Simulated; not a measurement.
Species: Cm2.5+. Configuration: [Xe] 4f14 5d10 5f(up 4, down 4) 6p6 6s(up 1, down 0.5) (fractional occupations, a model configuration).

Method: scalar-relativistic Kohn-Sham, PBEsol, spin-polarised, spherical densities, finite nucleus; Fermi nuclear charge, rms radius 5.8153 fm; computed with a radial shooting solver on a logarithmic mesh with Libxc functionals.

Energy parts (hartree):
| part | energy |
|---|---|
| total | -31190.0268 |
| kinetic | 37316.7456 |
| electron-nucleus | -79479.4591 |
| Hartree | 11474.7413 |
| exchange-correlation | -502.0546 |

Orbitals (lengths in bohr, moments of r in powers of bohr; r(max) is where P^2 peaks):
\begin{tabular}{lrrrr}
orbital & occ. & eigenvalue (hartree) & r(max) & <r^4> \\ \hline
1s up & 1 & -4728.839 & 0.007513 & 1.559e-07 \\
1s down & 1 & -4728.837 & 0.007513 & 1.559e-07 \\
2s up & 1 & -899.5656 & 0.04520 & 0.00002088 \\
2s down & 1 & -899.5647 & 0.04520 & 0.00002088 \\
2p up & 3 & -736.4250 & 0.03909 & 0.00001985 \\
2p down & 3 & -736.4242 & 0.03909 & 0.00001985 \\
3s up & 1 & -230.7713 & 0.1283 & 0.0007347 \\
3s down & 1 & -230.7704 & 0.1283 & 0.0007347 \\
3p up & 3 & -185.9248 & 0.1321 & 0.0009049 \\
3p down & 3 & -185.9239 & 0.1321 & 0.0009049 \\
3d up & 5 & -149.4076 & 0.1082 & 0.0007026 \\
3d down & 5 & -149.4068 & 0.1082 & 0.0007026 \\
4s up & 1 & -60.76872 & 0.2850 & 0.01452 \\
4s down & 1 & -60.76738 & 0.2850 & 0.01452 \\
4p up & 3 & -46.13740 & 0.3066 & 0.02058 \\
4p down & 3 & -46.13591 & 0.3066 & 0.02058 \\
4d up & 5 & -32.25390 & 0.3092 & 0.02551 \\
4d down & 5 & -32.25225 & 0.3092 & 0.02551 \\
4f up & 7 & -17.85743 & 0.2662 & 0.02740 \\
4f down & 7 & -17.85580 & 0.2662 & 0.02740 \\
5s up & 1 & -14.29646 & 0.5852 & 0.2474 \\
5s down & 1 & -14.29371 & 0.5852 & 0.2473 \\
5p up & 3 & -9.67058 & 0.6524 & 0.4136 \\
5p down & 3 & -9.66733 & 0.6524 & 0.4130 \\
5d up & 5 & -5.03390 & 0.7319 & 0.8232 \\
5d down & 5 & -5.02844 & 0.7318 & 0.8209 \\
5f up & 4 & -0.86636 & 0.9247 & 7.364 \\
5f down & 4 & -0.85650 & 0.9231 & 7.467 \\
6s up & 1 & -2.69039 & 1.236 & 5.937 \\
6s down & 0.5 & -2.67635 & 1.236 & 5.965 \\
6p up & 3 & -1.59872 & 1.489 & 14.65 \\
6p down & 3 & -1.58763 & 1.491 & 14.82 \\
\end{tabular}

The highest occupied level is 5f down at -23.307 eV. Summed over all electrons, <r^2> = 52.77 bohr^2, which gives a Langevin (diamagnetic) susceptibility term of -41.8 x 10^-6 cm^3/mol. The spin density at the nucleus is 1098 e/bohr^3 (1s 3, 2s 1, 3s 0, 4s -0, 5s 0, 6s 1094). Spin moment in Bohr magnetons: 0.5. The electron density at the nucleus is 9.635e+06 e/bohr^3 (large components only).

Time and hardware: the run behind this needed 0.43 s (wall time) on one thread (processor not recorded).
